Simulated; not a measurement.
The numbers below are computed, except where a source is named.
All-electron atom: the radium ion Ra59+ in [Ar] 3d10 4s1 (the NIST ground configuration).

Level of theory: Dirac Kohn-Sham, BLYP, spin-unpolarised, spherical densities, finite nucleus; Fermi nuclear charge, rms radius 5.7211 fm (a radial shooting solver on a logarithmic mesh with Libxc functionals).

Energy parts (eV):
total: -602029.51
kinetic: 732720.40
electron-nucleus: -1423416.20
Hartree: 96990.03
exchange-correlation: -8323.74

Orbitals (lengths in bohr, moments of r in powers of bohr):
orbital  occ.  eigenvalue (eV)  <1/r>       <r^4>  small-component weight
1s1/2       2        -107504.8  113.4   2.475e-07                1.15e-01
2s1/2       2        -22592.52  28.49  0.00003396                2.69e-02
2p1/2       2        -21919.08  28.45  0.00001960                2.71e-02
2p3/2       4        -18825.62  21.71  0.00003447                2.33e-02
3s1/2       2        -8050.793  10.64    0.001115                9.55e-03
3p1/2       2        -7752.225  10.55   0.0009417                9.49e-03
3p3/2       4        -7014.142  8.775    0.001384                8.46e-03
3d3/2       4        -6546.026  8.652   0.0008588                8.28e-03
3d5/2       6        -6389.855  8.279   0.0009599                8.02e-03
4s1/2       1        -4017.373  5.227     0.01488                4.46e-03

The highest occupied level is 4s1/2 at -4017.4 eV. The density falls to 0.001 e/bohr^3 at r = 0.71 bohr. For comparison, the ionisation energy in NIST's Atomic Spectra Database is 4040 eV (semi-empirical). In exact Kohn-Sham theory the highest level is minus the ionisation energy, but local and semilocal functionals leave it too shallow, through self-interaction and a potential that decays too fast; potentials with the right tail come closer. Summed over all electrons, <r^2> = 0.5920 bohr^2, which gives a Langevin (diamagnetic) susceptibility term of -0.469 x 10^-6 cm^3/mol.

Beside tabulated values, note that spin-unpolarised runs miss the spin-polarisation part of the exchange energy of open shells.

Timing: the calculation behind this took 0.07 s of wall time on one thread (processor not recorded).
